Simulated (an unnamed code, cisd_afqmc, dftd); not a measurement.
System: N2H3, charge 0, doublet. N2H3 (SMILES [NH]N, doublet).
B3LYP-D3(BJ)/def2-TZVP minimum from the unnamed code:
```
N
H 1 1.0085
H 1 1.0130 2 114.64
N 1 1.3477 2 113.79 3 144.88
H 4 1.0226 1 106.04 2 -167.86
```
Charge 0, spin multiplicity 2.

Quantity: enthalpy of formation at 298 K (by atomisation, with harmonic B3LYP-D3(BJ) thermal terms and the atoms' measured values of the G2/97 table; no spin-orbit terms), in kJ/mol. Radicals and triplets start from unrestricted determinants; spin-orbit coupling is neglected. Correlated methods leave the cores frozen. Rows without X2C or -DK are non-relativistic. AFQMC/CISD: phaseless, guided by CISD from CCSD amplitudes; bars are statistical, one sigma. Outlying blocks are dropped, and bars are widened where a walk drifts. Over all cases where full CI ran beside it in this data, AFQMC minus full CI had a median of +0.1 mEh and passed +0.4 mEh in a tenth of the cases. CBS(X,Y): correlation extrapolated as X^-3, Hartree-Fock from the larger set (Q,5: extrapolated as (X+1)exp(-9√X)). A bracket is a step between two methods taken in the basis named. Functionals run without relativity, which enters their misses. Double hybrids freeze cores in their MP2 part. 'core' is core correlation in cc-pwCVTZ, 'X2C' scalar relativity in cc-pVTZ-DK, both at CCSD(T). Where a partner has so few electrons that a lower coupled-cluster level is exact, that level stands in.

Measured: 53.7 kcal/mol, 224.9 kJ/mol (Active Thermochemical Tables 1.112 (ions: stationary electron), as tabulated in the package chemicals).

```tsv
level	program	enthalpy of formation at 298 K (kJ/mol)	error against that value
r2SCAN-D3(BJ)/def2-TZVPD	unnamed code + dftd3	224.3	-0.6
B3LYP/def2-TZVPD	unnamed code	188.9	-36.0
PBE0-D3(BJ)/def2-TZVPD	unnamed code + dftd3	205.8	-19.1
CAM-B3LYP-D3(BJ)/def2-TZVPD	unnamed code + dftd3	184.6	-40.3
CAM-B3LYP/def2-TZVPD	unnamed code	187.3	-37.6
wB97X-V/def2-TZVPD	unnamed code	196.8	-28.1
B2PLYP/def2-TZVPD	unnamed code	230.2	5.3
MP2/cc-pVDZ	unnamed code	419.6	194.7
MP2/cc-pVQZ	unnamed code	254.3	29.4
CCSD/cc-pVTZ	unnamed code	323.1	98.2
CCSD(T)/CBS(cc-pVQZ,cc-pV5Z) + core + X2C	unnamed code	225.0	0.1
AFQMC/CISD/cc-pVTZ	cisd_afqmc	292.9 ± 0.6	68.0
CCSD(T)/CBS(cc-pVQZ,cc-pV5Z) + [AFQMC/CISD - CCSD(T)]/cc-pVDZ + core + X2C	unnamed code + cisd_afqmc	222.4 ± 0.6	-2.5
CCSD(T)/CBS(cc-pVQZ,cc-pV5Z) + [CCSDT(Q) - CCSD(T)]/cc-pVDZ + core + X2C	unnamed code	222.3	-2.6
```
